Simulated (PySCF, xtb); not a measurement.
C2H9BSi, SMILES CB(C)[SiH3].

Harmonic wavenumbers (cm⁻¹) from GFN2-xTB (xtb 6.7.1) at its own minimum, in rising order: 20, 58, 92, 189, 243, 281, 477, 500, 534, 678, 813, 820, 825, 839, 848, 878, 1116, 1128, 1383, 1389, 1479, 1482, 1495, 1500, 2176, 2181, 2193, 2970, 2978, 3004, 3008, 3016, 3020.

**Question.** What does PBE-D3(BJ)/def2-SVP in PySCF give at its own minimum? (Estimate from the structure and the level; the computed values follow.)

**Answer.** 28, 102, 142, 177, 260, 286, 463, 487, 547, 590, 805, 810, 818, 847, 899, 914, 1064, 1114, 1244, 1264, 1349, 1351, 1392, 1395, 2116, 2131, 2142, 2926, 2928, 3013, 3014, 3067, 3068. Paired by order, the mean absolute difference is 47 cm⁻¹ and the zero-point energies are 62.4 and 61.1 kcal/mol.
